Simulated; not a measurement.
Isomers of C3H8Si2, relaxed with PBE0-D4/def2-TZVP; electronic energies, one conformer each and not always the lowest. Functionals use def2-TZVPP; CBS adds triple-zeta CCSD(T) − MP2 to the MP2 limit of def2-TZVPP and def2-QZVPP.

Question: Order them by energy at frozen-core CCSD(T)/CBS, lowest first. (An estimate is asked.)
A. `C=C1C[SiH]1[SiH3]`
B. `C#CC([SiH3])[SiH3]`
C. `C[SiH2]C1=C[SiH2]1`
D. `C=C=C[SiH2][SiH3]`
E. `C#C[SiH2]C[SiH3]`
F. `[SiH3]C=C=C[SiH3]`
G. `CC1=C[SiH2][SiH2]1`
H. `C=C=C([SiH3])[SiH3]`

Answer: G (0.0 kJ/mol), E (31.4 kJ/mol), C (50.2 kJ/mol), H (69.0 kJ/mol), F (73.0 kJ/mol), D (86.4 kJ/mol), B (93.6 kJ/mol), A (113.4 kJ/mol).

Question: How do B3LYP, MP2/CBS(def2), PBE-D4, B3LYP-D4 place them (kJ/mol, against `CC1=C[SiH2][SiH2]1`)? (Estimate.)

Answer: The calculation gave: 
| isomer | B3LYP | MP2/CBS(def2) | PBE-D4 | B3LYP-D4 |
| --- | --- | --- | --- | --- |
| `C=C1C[SiH]1[SiH3]` | 100.7 | 117.0 | 100.5 | 105.2 |
| `C=C=C([SiH3])[SiH3]` | 47.4 | 70.9 | 75.2 | 49.9 |
| `C[SiH2]C1=C[SiH2]1` | 46.6 | 44.1 | 61.0 | 50.9 |
| `[SiH3]C=C=C[SiH3]` | 47.4 | 76.5 | 78.6 | 53.6 |
| `C#C[SiH2]C[SiH3]` | 30.2 | 25.0 | 67.5 | 36.0 |
| `C=C=C[SiH2][SiH3]` | 59.2 | 98.6 | 79.8 | 65.9 |
| `C#CC([SiH3])[SiH3]` | 91.2 | 85.2 | 119.9 | 92.0 |

B3LYP here is the variant with VWN-RPA as its local correlation; programs differ in this.

Wall times of runs on species here (13 atoms): PBE-D4/def2-TZVPP single point (8 runs), 1.8 to 3.5 s each; B3LYP-D4/def2-TZVPP single point (8 runs), 3.4 to 7 s each; MP2/def2-QZVPP single point (8 runs), 21 to 36 s each; PBE0-D4/def2-TZVP vibrational analysis (3 runs), 2 to 3.8 min each. They ran on 4 threads of Arm Neoverse V1 or Arm Neoverse V2 (where recorded). Some hosts were shared, and the program was a development build.
